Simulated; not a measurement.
Species: Th IV. Configuration: [Rn] 5f1 (the NIST ground configuration). Calculated with a radial shooting solver on a logarithmic mesh with Libxc functionals: scalar-relativistic Kohn-Sham, SCAN, spin-polarised, spherical densities, finite nucleus; open shells are filled with parallel spins first (spin-orbit coupling, left out, can overturn this in heavy ions); meta-GGA in the generalised Kohn-Sham scheme; Fermi nuclear charge, rms radius 5.7848 fm.

Unscreened Slater integrals over Kohn-Sham orbitals (hartree). They are taken over the spin-up orbitals.

integral      value
F0(5f,5f)   0.58164
F2(5f,5f)   0.28547
F4(5f,5f)   0.18397
F6(5f,5f)   0.13406
F0(5f,6p)   0.51677
F2(5f,6p)   0.24724
G2(5f,6p)   0.18803
G4(5f,6p)   0.13534
F0(5f,6s)   0.57716
G3(5f,6s)   0.20072
F0(5f,5d)   0.70692
F2(5f,5d)   0.31447
F4(5f,5d)   0.19623
G1(5f,5d)   0.35651
G3(5f,5d)   0.21824
G5(5f,5d)   0.15490
F0(6p,6p)   0.48228
F2(6p,6p)   0.26546
F0(6p,6s)   0.52209
G1(6p,6s)   0.33100
F0(6p,5d)   0.58568
F2(6p,5d)   0.19806
G1(6p,5d)  0.061337
G3(6p,5d)  0.057904
F0(6s,6s)   0.57959
F0(6s,5d)   0.68182
G2(6s,5d)   0.12092
F0(5d,5d)   0.96414
F2(5d,5d)   0.51115
F4(5d,5d)   0.34738

Derived for the open shells (J is the average intra-shell exchange parameter used in DFT+U). 5f: F4/F2 = 0.644, F6/F2 = 0.470, J = (286 F2 + 195 F4 + 250 F6)/6435 = 0.02347 hartree.

Time and hardware: the calculation behind this took 0.45 s (wall time) on one thread (processor not recorded).
